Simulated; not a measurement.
A set of 12 reactions (ligand exchange), with CCSD(T)/CBS values in kJ/mol:

```tsv
reaction	ΔE
`[SiH3][CH]1[CH2][GaH]1` + `O[Si]O` → `O[Si]O[SiH3]` + `[CH2]1[CH2][GaH]1`	-36.5
`FB(F)B(F)F` + `O[SiH3]` → `FB(F)O[SiH3]` + `FBF`	-163.8
`C[SiH2][NH][SnH3]` + `[NH2][ZnH]` → `C[SiH2][NH][ZnH]` + `[NH2][SnH3]`	-3.0
`O[CH2][In]([F])[F]` + HBr → `[F][In]([F])[Br]` + CH₃OH	-137.2
`N[SiH]([SiH3])[SnH3]` + `[OH][Ge][Cl]` → `[SiH3][O][Ge][Cl]` + `N[SiH2][SnH3]`	-93.0
`OB(O)c1ccc[nH]1` + `C[SiH2][TeH]` → `C[SiH2][Te]B(O)O` + `c1cc[nH]c1`	-0.4
`CC(C)BS` + `BS` → `BSBS` + `CCC`	-56.9
`C=C[CH2][GaH][Cl]` + `NCN` → `NC[NH][GaH][Cl]` + `C=CC`	-60.0
`C=[CH][GeH2][OH]` + `O[SiH](O)O` → `[OH][GeH2][O][SiH](O)O` + `C=C`	-72.7
`B[SiH2]C#N` + `F[SiH2][SeH]` → `B[Se][SiH2]F` + `N#C[SiH3]`	-106.5
`NB(O)NCF` + H₂Se → `NB(O)[SeH]` + `NCF`	30.2
`[F][GeH]([F])[GeH3]` + `CCO` → `CC[O][GeH]([F])[F]` + GeH₄	-18.4
```

Calculated with an electronic-structure code (gas phase, PBE0-D4/def2-TZVP geometries, no zero-point term in ΔE). CCSD(T)/CBS adds triple-zeta CCSD(T) − MP2 to the extrapolated MP2 energy (def2 sets, frozen cores). This one scheme is used for every species. Functionals use def2-TZVPP. B3LYP here is the variant with VWN-RPA as its local correlation; programs differ in this. Elements past krypton have def2 core potentials. For Br, Ga, Ge, In, Se, Sn, Te outer-core shells are correlated without core-valence functions, which leaves a few kJ/mol of doubt a bond. Scalar relativity is left out up to krypton. One conformer a species, not always the lowest.

(1) Give the mean, mean absolute and largest difference (level minus CCSD(T)/CBS, kJ/mol) for: PBE-D4, r2SCAN-D4, PBE0-D4, B2PLYP, PBE, r2SCAN, B3LYP, SCS-MP2/def2-TZVPP, CCSD/def2-TZVPP, CCSD(T)/def2-TZVPP, HF/def2-QZVPP, MP2/def2-QZVPP, HF/CBS(def2), CCSD/CBS(def2). (Estimate.)

The largest T1 diagnostic in the set is 0.017, for `[SiH3][CH]1[CH2][GaH]1` (customary mark 0.02).

CCSD(T)/CBS is a level of theory with its own doubt, and the functionals carry their triple-zeta basis error, so these figures describe this set and don't rank the functionals.

Answers

(1) The program gave:
| level | mean | mean absolute | largest |
| --- | --- | --- | --- |
| PBE-D4 | 10.4 | 11.7 | 28.4 |
| r2SCAN-D4 | 2.2 | 3.7 | 10.4 |
| PBE0-D4 | 5.2 | 6.2 | 18.8 |
| B2PLYP | -1.3 | 3.0 | 5.8 |
| PBE | 9.8 | 12.0 | 27.4 |
| r2SCAN | 2.0 | 3.5 | 10.0 |
| B3LYP | 2.3 | 4.2 | 10.0 |
| SCS-MP2/def2-TZVPP | -6.0 | 6.1 | -25.9 |
| CCSD/def2-TZVPP | -2.5 | 5.0 | -20.1 |
| CCSD(T)/def2-TZVPP | -1.1 | 3.0 | -9.9 |
| HF/def2-QZVPP | -14.1 | 18.7 | -46.5 |
| MP2/def2-QZVPP | -4.6 | 4.9 | -18.6 |
| HF/CBS(def2) | -14.2 | 18.8 | -46.7 |
| CCSD/CBS(def2) | -1.4 | 2.6 | -10.2 |

Wall times of runs on species here (2 to 14 atoms): PBE-D4/def2-TZVPP single point (48 runs), 0.55 to 17 s each on 2 to 4 threads, plus one NVIDIA H100 GPU for 4 of the runs; r2SCAN-D4/def2-TZVPP single point (48 runs), 1.1 to 19 s each on 2 to 4 threads, plus one NVIDIA H100 GPU for 4 of the runs; PBE0-D4/def2-TZVP relaxation (48 runs), 2.5 to 99 s each on 2 to 4 threads, plus one NVIDIA H100 GPU for 6 of the runs; PBE0-D4/def2-TZVP vibrational analysis (40 runs), 3.5 s to 3.9 min each on 2 to 4 threads, plus one NVIDIA H100 GPU for 3 of the runs. They ran on various AMD EPYC, Arm Neoverse and Intel Xeon processors (where recorded). Some hosts and some GPUs were shared with other jobs. The program was a development build.
